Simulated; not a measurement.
Values are calculated unless marked as measured or tabulated.
Species: As+. Configuration: [Ar] 3d10 4s2 4p2 (the NIST ground configuration).

Level of theory: scalar-relativistic Kohn-Sham, OLYP, spin-polarised, spherical densities, finite nucleus; open shells are filled with parallel spins first; Fermi nuclear charge, rms radius 4.0968 fm (a radial shooting solver on a logarithmic mesh with Libxc functionals).

Energy parts (eV):
| part | energy |
|---|---|
| total | -61537.483 |
| kinetic | 62723.877 |
| electron-nucleus | -148030.787 |
| Hartree | 26067.321 |
| exchange-correlation | -2297.894 |

Orbitals (lengths in bohr, moments of r in powers of bohr; r(max) is where P^2 peaks; r(90%) holds 90 % of the orbital's charge):
orbital	occ.	eigenvalue (eV)	r(90%)	<1/r>	r(max)
1s up	1	-11727.58	0.0813	33.46	0.02974
1s down	1	-11727.48	0.0813	33.46	0.02974
2s up	1	-1497.924	0.314	7.370	0.1701
2s down	1	-1497.878	0.314	7.370	0.1701
2p up	3	-1315.013	0.289	7.221	0.1363
2p down	3	-1314.917	0.289	7.221	0.1363
3s up	1	-200.4856	0.892	2.386	0.5216
3s down	1	-200.4215	0.892	2.386	0.5217
3p up	3	-143.8415	0.945	2.234	0.5209
3p down	3	-143.7643	0.944	2.234	0.5210
3d up	5	-50.7701	1.13	1.913	0.4762
3d down	5	-50.6014	1.12	1.918	0.4761
4s up	1	-23.9673	2.77	0.6977	1.610
4s down	1	-21.7079	2.83	0.7019	1.585
4p up	2	-13.9477	3.45	0.5665	1.904
4p down	0	-11.8706	3.77	0.5424	1.905
5s up	0	-5.2603	7.52	0.2415	4.816

The highest occupied level is 4p up at -13.948 eV. Summed over all electrons, <r^2> = 29.71 bohr^2, which gives a Langevin (diamagnetic) susceptibility term of -23.5 x 10^-6 cm^3/mol. The density falls to 0.001 e/bohr^3 at r = 3.92 bohr.

Timing: the calculation behind this took 0.24 s on one thread (processor not recorded).
